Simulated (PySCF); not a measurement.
# Working out the ionisation energy of At

At [Xe] 4f14 5d10 6s2 6p5 (2P) → At⁺ [Xe] 4f14 5d10 6s2 6p4 (3P). All numbers are calculated (PySCF 2.14, a scalar-relativistic core potential, in def2-TZVPPD with the def2 core potential (60 electrons)). Frozen: nothing. Energies in hartree (1 hartree = 27.21139 eV):

| part | At (lower) | At⁺ (upper) |
| --- | --- | --- |
| UHF | -261.360406 | -261.030575 |
| CCSD correlation | -0.548150 | -0.519969 |
| (T) | -0.011067 | -0.009258 |

What does Hartree-Fock give?

(-261.030575) − (-261.360406) = 0.329831 hartree = 8.975 eV.

What do CCSD and CCSD(T) give?

The CCSD correlation energies differ by 0.028181 hartree = 0.767 eV and the triples by 0.001809 hartree = 0.049 eV, so CCSD gives 9.742 eV and CCSD(T) 9.791 eV.

Reference: 9.318 eV (measured; NIST Atomic Spectra Database, ionization energies), between the lowest levels; spin-orbit coupling is absent from the calculation.

What remains against the reference includes basis incompleteness and higher excitations.
